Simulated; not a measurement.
Fractional charge and spin in the 6p shell of lawrencium: the spin-up occupation runs from 2 to 3 and the spin-down occupation from 2 to 3; the fullest corner is Lr+, [Hg] 5f14 7s2 6p(up 3, down 3). All-electron calculation, scalar-relativistic Kohn-Sham, PBE, spin-polarised, spherical densities, finite nucleus; Fermi nuclear charge, rms radius of each element as measured or else 0.836 A^(1/3) + 0.57 fm. Program: a radial shooting solver on a logarithmic mesh with Libxc functionals. Energy (eV) minus the two flat planes that join the four corners (they meet along the diagonal where the two added fractions sum to one electron); zero is where a piecewise linear energy would lie.

\begin{tabular}{lrrrrr}
down \ up & 2 & 2.25 & 2.5 & 2.75 & 3 \\ \hline
2 & 0.000 & -1.215 & -1.614 & -1.205 & 0.000 \\
2.25 & -1.215 & -1.564 & -1.107 & 0.145 & -1.138 \\
2.5 & -1.614 & -1.107 & 0.193 & -1.043 & -1.509 \\
2.75 & -1.205 & 0.145 & -1.043 & -1.462 & -1.125 \\
3 & 0.000 & -1.138 & -1.509 & -1.125 & 0.000 \\
\end{tabular}

Corners above the fullest one (they belong to Lr2+ and the next ion): (up 3, down 2) 43.670 eV, (up 2, down 3) 43.670 eV, (up 2, down 2) 100.62 eV. With half an added electron in each spin the energy lies 0.193 eV from the planes, and with half an added electron in spin up alone -1.614 eV. The planes are only a guide here: the flat-plane condition holds for ground states with one frontier orbital, while this shell lies below other occupied shells, so the corners above the fullest one are inner-hole states and not the ground states of those ions.

Run times: 15 timed runs behind this took 0.38 to 0.39 s of wall time each (median 0.39 s), on one thread (processor not recorded).
